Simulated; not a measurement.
The gradient vanishes at this geometry of S2H2 (point group C2h).

```xyz
4

S      0.3097     0.0000    -1.0145
S     -0.3097     0.0000     1.0145
H      1.6197     0.0000    -0.6756
H     -1.6197     0.0000     0.6756
```
Charge 0, spin multiplicity 1.

Q: A frequency calculation with PBE/def2-TZVP, restricted follows. What does it show?

A: First-order saddle, 367i cm⁻¹. Harmonic wavenumbers (cm⁻¹): 367i, 488, 722, 972, 2620, 2628. The lowest imaginary mode moves mainly H4, H3. Stepping along it and relaxing lowers the energy by 6.18 kcal/mol: the network is kept, and the end is a twisted (dihedral 91°) chain H–S–S–H, SMILES SS (that point against this one: S–S 2.07 against 2.12 Å; H–S–S–H torsions 91° against 180°), and the point group is then C2 (minimum).
